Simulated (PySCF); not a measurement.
Molecule: 2-furaldehyde (SMILES O=Cc1ccco1).

Bonds (- single, = double, # triple, : aromatic): O1=C2, C2-C3, C3:C4, C4:C5, C5:C6, C6:O7, O7:C3. C2 carries H8; C4 carries H9; C5 carries H10; C6 carries H11.

Frames of a GFN2-xTB Langevin trajectory at 600 K; GIAO PBE0/pcSseg-1 shieldings in PySCF, gas phase, non-relativistic; equivalent atoms averaged within each frame.

Shifts are taken against calculated references (same method and geometry level): H2O for ¹⁷O (σ = 336.08 ppm); TMS for ¹³C (σ = 186.93 ppm), ¹H (σ = 31.72 ppm). The references are static minima.

Question: How do the shifts (ppm) fluctuate along the trajectory?

Answer: 
```csv
time (fs),O1,O7,C2,C3,C6,C5,C4,H8,H11,H10
optimised geometry,638.3,308.1,182.3,160.3,152.6,119.8,124.6,10.00,7.69,6.91
250,582.8,369.6,174.7,167.8,163.3,127.6,117.9,11.11,8.34,7.69
425,677.5,335.6,187.0,160.6,161.0,127.3,123.9,10.11,7.53,7.40
625,695.9,320.7,197.2,160.2,156.3,125.1,114.4,10.45,7.74,7.24
800,679.7,323.8,186.4,171.5,159.7,118.3,126.1,9.95,8.53,7.01
1000,731.4,288.5,194.5,152.4,152.5,130.8,131.6,10.60,7.66,7.01
mean of frames,673.5,327.7,188.0,162.5,158.6,125.8,122.8,10.44,7.96,7.27
standard deviation,55.1,29.2,8.8,7.4,4.2,4.7,6.8,0.46,0.44,0.29
```

5 frames give an uncertainty of the mean of about the standard deviation over 2.2 at best, since frames this close in time may not be independent; classical motion lacks zero-point vibration, and the reference would need the same averaging.

Run times: 6 timed runs behind this (PBE0/pcSseg-1 NMR shielding; inputs of 11 atoms) needed 11 to 27 s of wall time each (median 26 s), on one thread of AMD EPYC (where recorded). Some hosts were shared with other jobs.
